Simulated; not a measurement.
Reaction (hydrogenolysis of a B–C bond): `OBC(F)[SiH3]` + H₂ → `BO` + `FC[SiH3]`

Isolated molecules relaxed with PBE0-D4/def2-TZVP; ΔE leaves out vibrations. CBS: MP2 limit from def2 TZ/QZ plus the TZ coupled-cluster correction, frozen cores. This one scheme is used for every species. DFT in def2-TZVPP. Each species was taken in one conformer, which may not be the lowest.

`OBC(F)[SiH3]`:

Z-matrix (Å, degrees):
```
C
B 1 1.563
Si 1 1.906 2 111.9
F 1 1.403 2 111.8 3 -121.3
H 1 1.099 2 110.5 3 118.6
O 2 1.354 1 117.4 3 -66.5
H 2 1.200 1 121.2 3 111.7
H 3 1.485 1 108.8 2 65.7
H 3 1.486 1 110.0 2 -54.2
H 3 1.485 1 109.0 2 -174.1
H 6 0.959 2 113.5 1 178.3
```

H₂:

Z-matrix (Å, degrees):
```
H
H 1 0.746
```

`BO`:

Z-matrix (Å, degrees):
```
B
O 1 1.348
H 1 1.196 2 116.8
H 1 1.202 2 120.7 3 -180.0
H 2 0.961 1 113.5 3 180.0
```

`FC[SiH3]`:

```xyz
8

F    -0.614    1.303   -1.293
C    -0.829    0.205   -0.466
Si    0.759   -0.238    0.469
H    -1.167   -0.630   -1.089
H    -1.639    0.453    0.227
H     0.466   -1.414    1.332
H     1.188    0.905    1.313
H     1.836   -0.582   -0.493
```

```json
{"level": "ωB97M-V", "ΔE (kcal/mol)": "-1.3"}
{"level": "r2SCAN", "ΔE (kcal/mol)": "-0.5"}
```

**Question.** What does CCSD(T)/CBS give? (An estimate is asked.)

**Answer.** Computed: -1.8 kcal/mol. The listed levels differ from it by 0.5, 1.3 kcal/mol.

Largest T1 diagnostic among the species: 0.014.

The D4 term adds +2.4 kcal/mol with B3LYP and +1.3 kcal/mol with PBE0; it sums over pairs of atoms, weighted by their polarisabilities, and B3LYP, whose exchange is more repulsive, gets the larger term. In def2-TZVPP, CCSD(T) changes the Hartree–Fock value by +5.7 kcal/mol (the triples alone add +1.1 kcal/mol) and MP2 changes it by +6.4 kcal/mol.

B3LYP here is the variant with VWN-RPA as its local correlation; programs differ in this.

CCSD(T)/CBS has its own doubt, a few kJ/mol and more with outer-core shells, so smaller differences from it don't rank the levels.

Wall-clock times of runs on species here (2 to 11 atoms): PBE0-D4/def2-TZVPP single point (4 runs), 0.05 to 2.4 s each on 2 to 4 threads; B97M-V/def2-TZVPP single point (3 runs), 0.15 to 7 s each on 2 threads; wB97M-V/def2-TZVPP single point (4 runs), 0.15 to 9.5 s each on 2 to 4 threads; PBE0-D4/def2-TZVP relaxation (4 runs), 0.15 to 29 s each on 2 to 4 threads; PBE0-D4/def2-TZVP vibrational analysis (3 runs), 0.15 to 55 s each on 2 threads; CCSD(T)/def2-TZVPP single point (4 runs), 0.1 s to 2.3 min each on 2 to 4 threads. The processor was Arm Neoverse V2 (where recorded). Some hosts were shared, and the program was a development build.
